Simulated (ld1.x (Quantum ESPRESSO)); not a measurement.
**Scattering properties, TM potential for Rh (Z = 45)**

ld1.x (Quantum ESPRESSO) 7.5 input, shortened:

```
&input
   title='Rh', zed=45., rel=1, dft='PBESOL', iswitch=3,
   config='[Kr] 4d8 5s1 5p0'
 /
 &inputp
   pseudotype=2, tm=.true., lloc=0,
   nlcc=.true., rcore=0.60
 /
3
4P  2  1   6.00   0.00  1.80  1.80  0.0
4D  3  2   8.00   0.00  2.15  2.15  0.0
4S  1  0   2.00   0.00  1.25  1.25  0.0
 &test
   configts(1)='4s2 4p6 4d8 5s1 5p0'
 /
```

Occupied shells without a wave of their own: 5s. They enter only through the test configuration that unscreens the potential, and ld1.x also counts them in the model core charge.

The phase is arctan(r·u′/u) with u = r·R(r), unwrapped; energies in Ry, scanned from -8 to 5 Ry. A pole is an energy at which the radial function vanishes at the test radius. The pseudo phase is shifted by a multiple of π to meet the all-electron one at the reference energy, and phase errors are pseudo minus all-electron; the curves can meet again beyond the range given. Levels narrower than the energy grid can be missing from the lists of poles.

Q: For each channel, where are the poles, and over which energies does the pseudopotential scatter like the atom?

A:

| channel | radius (bohr) | reference energy (Ry) | poles, all-electron | poles, pseudo | unbroken range about the reference energy with phases within 0.05 rad | phase error 1 Ry above the reference energy (rad) |
| --- | --- | --- | --- | --- | --- | --- |
| s | 2.34 | -6.06 | -6.01, 3.48 | -6.01, 3.04 | below -0.7 | -0.000 |
| p | 2.34 | -3.70 | -3.59, 4.97 | -3.59, 3.86 | below 0.0 | -0.001 |
| d | 2.34 | -0.44 | 0.09 | 0.09 | below 2.9 | +0.001 |

ld1.x takes every shell without a wave as core, so the model core holds the 5s electrons as well and exchange and correlation see them twice. This cancels in the reference configuration, but the file is broken for other ones, and its errors say nothing about a proper core correction.

Phases in the d channel:

```json
{"E (Ry)": "-8.00", "all-electron": "1.420", "pseudo": "1.419"}
{"E (Ry)": "-7.52", "all-electron": "1.415", "pseudo": "1.415"}
{"E (Ry)": "-7.04", "all-electron": "1.409", "pseudo": "1.409"}
{"E (Ry)": "-6.56", "all-electron": "1.403", "pseudo": "1.403"}
{"E (Ry)": "-6.08", "all-electron": "1.397", "pseudo": "1.397"}
{"E (Ry)": "-5.60", "all-electron": "1.389", "pseudo": "1.389"}
{"E (Ry)": "-5.12", "all-electron": "1.381", "pseudo": "1.381"}
{"E (Ry)": "-4.64", "all-electron": "1.370", "pseudo": "1.370"}
{"E (Ry)": "-4.16", "all-electron": "1.358", "pseudo": "1.358"}
{"E (Ry)": "-3.68", "all-electron": "1.343", "pseudo": "1.343"}
{"E (Ry)": "-3.20", "all-electron": "1.325", "pseudo": "1.325"}
{"E (Ry)": "-2.72", "all-electron": "1.299", "pseudo": "1.299"}
{"E (Ry)": "-2.24", "all-electron": "1.263", "pseudo": "1.263"}
{"E (Ry)": "-1.76", "all-electron": "1.202", "pseudo": "1.202"}
{"E (Ry)": "-1.28", "all-electron": "1.069", "pseudo": "1.069"}
{"E (Ry)": "-0.80", "all-electron": "0.496", "pseudo": "0.496"}
{"E (Ry)": "-0.32", "all-electron": "-1.250", "pseudo": "-1.250"}
{"E (Ry)": "0.16", "all-electron": "-1.596", "pseudo": "-1.596"}
{"E (Ry)": "0.64", "all-electron": "-1.718", "pseudo": "-1.717"}
{"E (Ry)": "1.12", "all-electron": "-1.804", "pseudo": "-1.802"}
{"E (Ry)": "1.60", "all-electron": "-1.894", "pseudo": "-1.889"}
{"E (Ry)": "2.08", "all-electron": "-2.018", "pseudo": "-2.008"}
{"E (Ry)": "2.56", "all-electron": "-2.235", "pseudo": "-2.211"}
{"E (Ry)": "3.04", "all-electron": "-2.704", "pseudo": "-2.635"}
{"E (Ry)": "3.52", "all-electron": "-3.525", "pseudo": "-3.417"}
{"E (Ry)": "4.00", "all-electron": "-4.089", "pseudo": "-4.025"}
{"E (Ry)": "4.48", "all-electron": "-4.341", "pseudo": "-4.305"}
{"E (Ry)": "4.96", "all-electron": "-4.471", "pseudo": "-4.446"}
```

Time and hardware: the calculation behind this took 1.4 s of wall time on one thread (processor not recorded).
